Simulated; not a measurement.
Results of a calculation; reference values are marked as such.
All-electron atom: Fr3+ in [Hg] 6p4. Level of theory: non-relativistic Kohn-Sham, r2SCAN, spin-polarised, spherical densities, point nucleus; open shells are filled with parallel spins first (spin-orbit coupling, left out, can overturn this in heavy ions); meta-GGA in the generalised Kohn-Sham scheme; relativity is left out, which matters for an element this heavy (a radial shooting solver on a logarithmic mesh with Libxc functionals).

Normalised radial functions P(r) = r R(r), r in bohr:

```
   r/bohr * 6p up (the largest magnitude, 0.814, reaches the edge; | marks zero)
 0.002957                             *
 0.003976                             *
 0.005388                             *
 0.007245                             |*
  0.00974                             |*
   0.0131                             | *
  0.01761                             |  *
  0.02367                             |   *
  0.03182                             |    *
  0.04313                             |   *
  0.05799                             | *
  0.07796                           * |
   0.1048                       *     |
   0.1409                       *     |
   0.1895                            *|
   0.2547                             |      *
   0.3452                             |       *
   0.4642                            *|
   0.6241                *            |
    0.839                  *          |
    1.128                             |    *
    1.517                             |                     *
    2.039                             |                          *
    2.763                             |                  *
    3.715                             |      *
    4.995                             | *
    6.716                             *
```

6p up: eigenvalue -37.410 eV, 4 radial nodes at r = 0.0700, 0.194, 0.449, 1.05 bohr, <r> = 2.13 bohr, 90 % of the charge inside 3.02 bohr.

Time and hardware: the calculation behind this took 0.28 s on one thread (processor not recorded).
